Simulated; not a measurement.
Results of a calculation; reference values are marked as such.
All-electron atom: the krypton ion Kr4+ in [Ar] 3d10 4s2 4p1 4f1 (not the ground configuration).

Level of theory: Dirac Kohn-Sham, PBE, spin-unpolarised, spherical densities, finite nucleus; open shells fill j = l - 1/2 first; Fermi nuclear charge, rms radius 4.1884 fm (a radial shooting solver on a logarithmic mesh with Libxc functionals).

Energy parts (eV):
| part | energy |
|---|---|
| total | -75766.272 |
| kinetic | 77813.671 |
| electron-nucleus | -181066.606 |
| Hartree | 30059.913 |
| exchange-correlation | -2573.250 |

Orbitals (lengths in bohr, moments of r in powers of bohr):
orbital,occ.,eigenvalue (eV),<r^2>,small-component weight
1s1/2,2,-14220.04,0.002318,1.71e-02
2s1/2,2,-1928.908,0.03964,3.39e-03
2p1/2,2,-1749.630,0.03038,3.39e-03
2p3/2,4,-1695.769,0.03181,3.31e-03
3s1/2,2,-328.0079,0.3219,8.33e-04
3p1/2,2,-264.6135,0.3311,7.81e-04
3p3/2,4,-256.6584,0.3438,7.59e-04
3d3/2,4,-146.0875,0.3681,6.43e-04
3d5/2,6,-144.7676,0.3729,6.37e-04
4s1/2,2,-77.9388,2.229,1.71e-04
4p1/2,1,-61.7223,2.717,1.43e-04
4p3/2,0,-60.6678,2.797,1.40e-04
4d3/2,0,-37.0104,4.669,9.09e-05
4d5/2,0,-36.8855,4.702,9.05e-05
4f5/2,1,-19.6284,11.15,3.00e-05
4f7/2,0,-19.6264,11.15,3.00e-05
5s1/2,0,-31.3159,10.17,5.58e-05
5p1/2,0,-26.2623,12.63,4.78e-05
5p3/2,0,-25.9787,12.89,4.71e-05
5f5/2,0,-11.6288,38.90,1.77e-05
5f7/2,0,-11.6276,38.91,1.77e-05

The highest occupied level is 4f5/2 at -19.628 eV. The configuration is held as typed, so some empty levels lie below it. The density falls to 0.001 e/bohr^3 at r = 4.05 bohr. The electron density at the nucleus is 4.944e+04 e/bohr^3.

The calculation behind this needed 0.16 s of wall time on one thread of Arm Neoverse N1. The host was shared with other jobs, which can slow a run.
